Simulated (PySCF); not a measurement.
Computed properties of C3H2F2O, SMILES FC1=C(F)OC1

C3H2F2O, SMILES FC1=C(F)OC1. Geometry: B3LYP-D3(BJ)/def2-SVP. One conformer was computed; it need not be the lowest. All values are computed for the isolated molecule unless a solvent is named; none is compared with measurement here.

**Structure.** The optimised structure has Cs symmetry. All 18 harmonic modes at B3LYP-D3(BJ)/def2-SVP (PySCF) are real, so it is a minimum. With heavy atoms numbered as in [F:1][C:2]1=[C:3]([F:4])[O:5][CH2:6]1, the shortest bond between them is C3–F4 at 1.302 Å and the longest C2–C6 at 1.509 Å.

**Vibrations.** The strongest infrared lines (harmonic, unscaled, degenerate partners summed) lie at 1421 cm⁻¹ (243 km/mol, C 75 %, F 16 %), 1320 cm⁻¹ (179 km/mol, C 51 %, H 22 %, O 20 %), 1107 cm⁻¹ (84 km/mol, C 49 %, H 29 %, O 19 %). The softest mode is at 254 cm⁻¹ and the zero-point energy is 30.1 kcal/mol.

**Electronic structure.** M06-2X/def2-TZVP (PySCF) places the frontier levels at -8.11 and 1.89 eV, a gap of 10.00 eV, and gives a dipole moment of 1.74 D and a mean polarisability of 36.4 bohr³. PBE/def2-TZVP (PySCF) at the same geometry gives -5.33 and -0.03 eV, so its gap is 4.70 eV narrower. An orbital gap is neither the optical nor the fundamental gap.

**Excitations.** TDDFT-M06-2X/def2-SVPD (PySCF) has S1 at 5.89 eV (210 nm, f = 0.016, weak); the most intense of the 10 singlets computed lies at 7.17 eV (f = 0.12). T1 (TDA) is at 4.70 eV. TDDFT-PBE/def2-SVPD (PySCF) puts S1 at 5.30 eV. No vertical singlet excitation falls in the visible range (under 3.1 eV).

**NMR.** GIAO shifts at B3LYP/pcSseg-1 (PySCF) (non-relativistic, atoms alike by connectivity averaged): ¹³C from 73.6 to 147.0 ppm against TMS; ¹H at 5.0 ppm against TMS; ¹⁹F from -186.6 to -97.1 ppm against CFCl3.
